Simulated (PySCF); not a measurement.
Bonds: Si1-N3, Si1-N15, Si1-N27, N3-C4, N3-C5, C5-C6, N15-C16, N15-C17, C17-C18, N27-C28, N27-C29, C29-C30. Si1 carries H2; C4 carries H7, H8, H9; C5 carries H10, H11; C6 carries H12, H13, H14; C16 carries H19, H20, H21; C17 carries H22, H23; C18 carries H24, H25, H26; C28 carries H31, H32, H33; C29 carries H34, H35; C30 carries H36, H37, H38.

Geometry: PBE0-D3(BJ)/def2-SVP; GIAO absolute shieldings from PySCF 2.14, gas phase, non-relativistic, averaged over equivalent atoms.

At B3LYP/pcSseg-1 (353 basis functions):
```json
{"atoms": "Si1", "σ (ppm)": "371.6"}
{"atoms": "H2", "σ (ppm)": "26.75"}
{"atoms": "H10/H11/H22/H23/H34/H35", "σ (ppm)": "28.73"}
{"atoms": "H7/H8/H9/H19/H20/H21/H31/H32/H33", "σ (ppm)": "28.95"}
{"atoms": "H12/H13/H14/H24/H25/H26/H36/H37/H38", "σ (ppm)": "30.34"}
{"atoms": "N3/N15/N27", "σ (ppm)": "218.9"}
{"atoms": "C5/C17/C29", "σ (ppm)": "134.7"}
{"atoms": "C4/C16/C28", "σ (ppm)": "146.5"}
{"atoms": "C6/C18/C30", "σ (ppm)": "164.7"}
```

Predict the values at PBE0/pcSseg-1 on the same geometry.

## Answers


| atoms | σ at PBE0/pcSseg-1 | change |
| --- | --- | --- |
| Si1 | 381.4 | +9.8 |
| H2 | 26.55 | -0.20 |
| H10/H11/H22/H23/H34/H35 | 28.64 | -0.09 |
| H7/H8/H9/H19/H20/H21/H31/H32/H33 | 28.87 | -0.08 |
| H12/H13/H14/H24/H25/H26/H36/H37/H38 | 30.24 | -0.10 |
| N3/N15/N27 | 225.8 | +6.9 |
| C5/C17/C29 | 141.3 | +6.6 |
| C4/C16/C28 | 152.3 | +5.8 |
| C6/C18/C30 | 170.4 | +5.7 |

The largest change is at Si1 (silicon bonded to 3 N, H). Cost: 353 basis functions. The order of the carbon signals is the same at both levels.

Wall-clock times with 38 atoms in the input: B3LYP/pcSseg-1 NMR shielding, 68 s; PBE0/pcSseg-1 NMR shielding, 91 s. They ran on 2 threads of AMD EPYC 9R45. The times give a sense of scale, and aren't a controlled comparison. The hosts were shared, so the times are rough.
